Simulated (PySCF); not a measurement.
C2H2NSe (charge -1).
Numbering: `[N:1]#[C:2][CH2:3][Se-:4]` (hydrogens: H5, H6 on C3)

Structure used (GFN2-xTB), in Å, numbered top down from 1:
```
atom  x, y, z in Å
N1     2.124    0.376   -0.075
C2     1.009    0.105   -0.033
C3    -0.370   -0.237    0.019
Se4   -1.522    1.373   -0.050
H5    -0.598   -0.754    0.954
H6    -0.638   -0.862   -0.837
```

PySCF, density fitting, gas phase, GFN2-xTB geometry. The standard run uses grid level 2 after a coarse-grid start, the def2-universal JK fitting basis (with tight functions added where the orbital basis needs them), an energy threshold of 1e-9 Eh and DIIS. The changed runs have no coarse-grid stage.

Q: Standard PBE0/pcSseg-1: E = -2533.037252 Eh, HOMO 0.062 eV, LUMO 5.209 eV, 12 cycles (coarse-grid cycles included). What changes at PBE0/pcSseg-1 with: grid level 0, at most 64 cycles?

A: E = -2533.026146 Eh (+11.106 mEh), HOMO 0.065 eV (+0.003), LUMO 5.211 eV (+0.002), 10 SCF cycles. Of the changed settings only the grid enters the energy expression; the total energy moves by 6.97 kcal/mol. The setting was typed as a poor one on purpose.

The cycles:
```
cycle   1  E = -2532.9603372002  dE = -6.667e-01  |g| = 7.220e-01  |ddm| = 2.479e+00
cycle   2  E = -2532.8923059607  dE =  6.803e-02  |g| = 7.783e-01  |ddm| = 1.564e+00
cycle   3  E = -2532.9837746538  dE = -9.147e-02  |g| = 4.463e-01  |ddm| = 9.766e-01
cycle   4  E = -2533.0258467031  dE = -4.207e-02  |g| = 3.270e-02  |ddm| = 3.071e-01
cycle   5  E = -2533.0260956544  dE = -2.490e-04  |g| = 1.885e-02  |ddm| = 7.829e-02
cycle   6  E = -2533.0261452835  dE = -4.963e-05  |g| = 2.337e-03  |ddm| = 2.416e-02
cycle   7  E = -2533.0261460139  dE = -7.305e-07  |g| = 1.030e-03  |ddm| = 2.901e-03
cycle   8  E = -2533.0261462994  dE = -2.855e-07  |g| = 1.818e-04  |ddm| = 1.273e-03
cycle   9  E = -2533.0261463070  dE = -7.644e-09  |g| = 3.575e-05  |ddm| = 2.135e-04
cycle  10  E = -2533.0261463074  dE = -3.656e-10  |g| = 8.038e-06  |ddm| = 7.034e-05
```

Of two timed runs behind this (PBE0/pcSseg-1 NMR shielding; inputs of 6 atoms), the shorter took 4.1 s of wall time and the longer 8.2 s, on one thread of Arm Neoverse V1. The hosts were shared with other jobs.
